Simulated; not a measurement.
The numbers below are computed, except where a source is named.
Ionisation ladder of iron, from Fe22+ to Fe25+. Each ion is in the ground configuration listed by NIST, and IE = E(next ion) - E(this ion), with E = 0 for the bare nucleus. Level of theory: scalar-relativistic Kohn-Sham, PBE, spin-polarised, spherical densities, finite nucleus; open shells are filled with parallel spins first; Fermi nuclear charge, rms radius 3.7377 fm (a radial shooting solver on a logarithmic mesh with Libxc functionals).

species,configuration,E (hartree),"IE, Delta-SCF (eV)",<r> HOMO (bohr),"IE, NIST (eV)",kind,error (eV)
Fe22+,[He] 2s2,-812.45751,1948.0,0.242,1950,semi-emp.,-2.4
Fe23+,[He] 2s1,-740.87002,2048.9,0.239,2045.8,theory,+3.2
Fe24+,[He],-665.57267,8833.7,0.0579,8828.2,theory,+5.5
Fe25+,1s1,-340.93994,9277.4,0.0571,9277.7,theory,-0.2

Reference values: NIST Atomic Spectra Database (exp. = measured, semi-emp. = semi-empirical, theory = theoretical value adopted there). Errors are taken from the NIST values before rounding. The ionisation energy per charge of the ion left behind rises most, in proportion, at Fe24+ ([He]), from 85.373 to 353.35 eV.

Time and hardware: 4 timed runs behind this took 0.04 to 0.06 s of wall time each, on one thread (processor not recorded).
